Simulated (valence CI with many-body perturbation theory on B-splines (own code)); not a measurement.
Results of a calculation; reference values are marked as such.
# Energy levels of Lv⁴⁴⁺

Level of theory: configuration interaction combined with many-body perturbation theory (CI+MBPT): four valence electrons over a frozen Dirac-Fock core [Xe] 4f14, radial functions for each j: 9 s, 9 p, 10 d, 8 f, 5 g, 3 h, 1 i, with the one-electron correlation potential Σ1, the two-electron term Σ2, the three-electron term Σ3, Breit, model QED; selected CI, second order for the rest (own B-spline code, finite nucleus).

No measured spectrum was set against this ion. As an estimate, large intervals hold to a few tenths of a per cent, small ones and those within an open d or f shell to about a per cent. The list stops below the first excitations out of the core. Only levels of the ground parity were solved; by the run's estimate the other parity begins above the list, which can be wrong where configurations are misplaced. The start configuration was taken from a lighter ion of the sequence.

Levels 1 to 19 of 19, with energies above the lowest level, (5d3/2^4) J=0. "Leading %" is the weight of the configuration and term that name the level; weights of strongly mixed levels are sums over their largest components and can fall short. In the jj column 3d3/2^4 stands for four electrons in 3d with j = 3/2.

```
No.  Configuration  Term  J  E (cm⁻¹)  Leading %  Second component      g               Leading jj
  1            5d4    3P  0         0         61       22 % 5d4 5D                 5d3/2^4 (100 %)
  2            5d4    5D  1    376040         53       47 % 5d4 3P  1.497    5d3/2^3 5d5/2 (100 %)
  3            5d4    3F  4    412540         27       27 % 5d4 1G  1.053    5d3/2^3 5d5/2 (100 %)
  4            5d4    5D  2    421220         23       21 % 5d4 1D  1.173     5d3/2^3 5d5/2 (99 %)
  5            5d4    3F  3    429170         32       20 % 5d4 3G  1.093     5d3/2^3 5d5/2 (99 %)
  6            5d4    5D  2    775180         61       15 % 5d4 3P  1.353   5d3/2^2 5d5/2^2 (99 %)
  7            5d4    5D  0    777440         68       24 % 5d4 1S          5d3/2^2 5d5/2^2 (99 %)
  8            5d4    3H  4    788240         41       31 % 5d4 5D  1.135  5d3/2^2 5d5/2^2 (100 %)
  9            5d4    5D  3    791330         47       26 % 5d4 3G  1.200   5d3/2^2 5d5/2^2 (99 %)
 10            5d4    3H  5    803860         65       35 % 5d4 3G  1.086  5d3/2^2 5d5/2^2 (100 %)
 11            5d4    1I  6    814850         57       43 % 5d4 3H  1.067  5d3/2^2 5d5/2^2 (100 %)
 12            5d4    3D  1    816440         47       37 % 5d4 3P  1.027   5d3/2^2 5d5/2^2 (99 %)
 13            5d4    3F  3    823260         45       24 % 5d4 3G  1.042   5d3/2^2 5d5/2^2 (99 %)
 14            5d4    3G  4    829120         50       42 % 5d4 1G  1.036   5d3/2^2 5d5/2^2 (99 %)
 15            5d4    3F  2    831740         35       29 % 5d4 3P  1.067   5d3/2^2 5d5/2^2 (99 %)
 16            5d4    3F  2    866170         55       27 % 5d4 3P  0.960   5d3/2^2 5d5/2^2 (99 %)
 17            5d4    3F  4    879600         64       31 % 5d4 1G  1.171   5d3/2^2 5d5/2^2 (99 %)
 18            5d4    1D  2    915750         54       22 % 5d4 3P  1.078   5d3/2^2 5d5/2^2 (99 %)
 19            5d4    1S  0    963840         60       40 % 5d4 3P          5d3/2^2 5d5/2^2 (98 %)
```

The ionisation energy to 5d3 2D_3/2 of the next ion comes out as 1749 eV. All 19 levels together are meant to be complete up to 1154000 cm⁻¹.

The calculation behind this took 2.3 min on one thread of Arm Neoverse V1. The host was shared, so the time is rough.
